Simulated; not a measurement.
Correlation energies from several functionals, in hartree. Species: Hs2+ [Rn] 5f14 6d5 7s1; Sn3+ [Kr] 4d10 5s1; U31+ [Kr] 4d10 4f14 5s1; Ca2+ [Ar]. All-electron calculation, non-relativistic Kohn-Sham, exchange-only PBE, spin-polarised, spherical densities, point nucleus. Program: a radial shooting solver on a logarithmic mesh with Libxc functionals. Every spin shell is full or empty, so the densities are truly spherical. Functionals are evaluated on that one density, not self-consistently.

| functional | Hs2+ | Sn3+ | U31+ | Ca2+ |
|---|---|---|---|---|
| PW92 | -11.557 | -4.6193 | -7.4197 | -1.5120 |
| VWN5 | -11.602 | -4.6399 | -7.4466 | -1.5190 |
| PZ | -11.567 | -4.6171 | -7.4386 | -1.5092 |
| Chachiyo | -11.440 | -4.5599 | -7.3645 | -1.4861 |
| PBEsol | -7.7690 | -2.9010 | -4.6072 | -0.85738 |
| LYP | -5.8870 | -2.4343 | -3.5525 | -0.78856 |
| PW91 | -7.4735 | -2.7757 | -4.4769 | -0.81065 |
| AM05 | -10.968 | -4.3068 | -7.0101 | -1.3763 |
| OP (B88) | -5.8054 | -2.3720 | -3.5273 | -0.76738 |
| revTPSS | -7.0241 | -2.5943 | -4.1286 | -0.75946 |
| B95 | -8.7513 | -3.1430 | -5.4220 | -0.87833 |
| Tao-Mo | -6.8652 | -2.4802 | -4.0269 | -0.68506 |

Timing: 4 timed runs behind this took 0.16 to 0.32 s of wall time each, on one thread (processor not recorded).
